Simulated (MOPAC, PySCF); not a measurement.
Zn3O3 cluster started as a six-membered ring, neutral singlet in the gas phase. The multiplicity was assumed; other spin states weren't computed. The geometry has D3h symmetry (within 0.05 Å) and had no frequency check at the DFT level, so a distortion to lower symmetry isn't ruled out.

Cartesian coordinates (Å):
```xyz
6

Zn     1.5353    -0.0009     0.0039
O      1.0008     1.7312     0.0031
Zn    -0.7669     1.3301    -0.0015
O     -1.9996     0.0012    -0.0051
Zn    -0.7684    -1.3292    -0.0023
O      0.9988    -1.7323     0.0020
```
Charge 0, multiplicity 1.

All levels are single points at this geometry (PBE0-D3(BJ)/def2-SVP); Pople sets use spherical d functions. Orbital energies aren't observables, and empty levels follow the basis.

| level | HOMO (eV) | LUMO (eV) | gap (eV) | dipole (D) | vertical IE, Delta-SCF (eV) |
|---|---|---|---|---|---|
| B3LYP-D3(BJ)/def2-SVP in PySCF | -6.85 | -2.55 | 4.30 | 0.00 | 9.13 |
| CAM-B3LYP-D3(BJ)/def2-SVP in PySCF | -8.54 | -1.36 | 7.18 | 0.00 | 9.42 |
| PBE-D3(BJ)/def2-SVP in PySCF | -5.57 | -3.08 | 2.49 | 0.00 | – |
| B3LYP/6-311+G** (LANL2DZ on Zn) in PySCF | -7.41 | -2.90 | 4.51 | 0.00 | – |
| B3LYP/6-31G* (LANL2DZ on Zn) in PySCF | -7.02 | -2.68 | 4.34 | 0.00 | 9.14 |
| BP86/6-31G* (LANL2DZ on Zn) in PySCF | -5.92 | -3.25 | 2.66 | 0.00 | – |
| PBE/6-31G* (LANL2DZ on Zn) in PySCF | -5.80 | -3.16 | 2.64 | 0.00 | – |
| PM6 in MOPAC | -11.09 | -4.39 | 6.69 | 0.00 | – |
| PM7 in MOPAC | -9.35 | -1.68 | 7.67 | 0.00 | – |
